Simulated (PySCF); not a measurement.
A species of formula C2H10AlAs has this rotational fingerprint, computed with PBE0-D3(BJ)/def2-SVP geometry optimisation, gas phase (PySCF 2.14.0):

```
Rotational constants : A = 9118, B = 1472, C = 1331 MHz
Dipole components    : |μa| = 5.09 D, |μb| = 0.84 D, |μc| = 0.00 D
Inertial defect      : -19.11 u·Å²
κ                    : -0.96
```

Question: Which structure is it? (One computed conformer of each.)
A. `[CH3:1][CH2:2][AsH2+:3][AlH3-:4]` with C1–C2–As3–Al4 180°
B. `[H][As+:3]([H])([AlH2-:2][CH3:1])[CH3:4]` with C1–Al2–As3–C4 179°
C. `[CH3:1][CH2:2][AlH2-:3][AsH3+:4]` with C1–C2–Al3–As4 -66°
D. `[CH3][AlH-]([CH3])[AsH3+]`

Answer: A. It is CC[AsH2+][AlH3-], a near-prolate asymmetric top. The candidates at the same level (rigid rotor, commonest isotopes):

```
                   SMILES  A (MHz)  B (MHz)  C (MHz)  μa (D)  μb (D)  μc (D)  Δ (u·Å²)  point group                        rotor
         CC[AsH2+][AlH3-]     9118     1472     1331    5.09    0.84    0.00    -19.11            –  near-prolate asymmetric top
[CH3][AlH-]([CH3])[AsH3+]     4184     1633     1304    3.26    0.03    1.21    -42.91      near Cs               asymmetric top
     C[CH2][AlH2-][AsH3+]     4780     1509     1241    2.81    2.30    0.53    -33.59           C1               asymmetric top
     [CH3][AlH2-][AsH2+]C     7303     1504     1309    3.84    1.79    0.02    -19.09      near Cs  near-prolate asymmetric top
```

`[CH3][AlH-]([CH3])[AsH3+]` has A 54 % too low; `[CH3][AlH2-][AsH2+]C` has A 20 % too low; `C[CH2][AlH2-][AsH3+]` has A 48 % too low. No structure here is proved a minimum.

Run times: 4 timed runs behind this (PBE0-D3(BJ)/def2-SVP geometry optimisation; inputs of 14 atoms) needed 87 s to 2.8 min of wall time each, on one thread of various Arm Neoverse processors (where recorded). Some hosts were shared with other jobs.
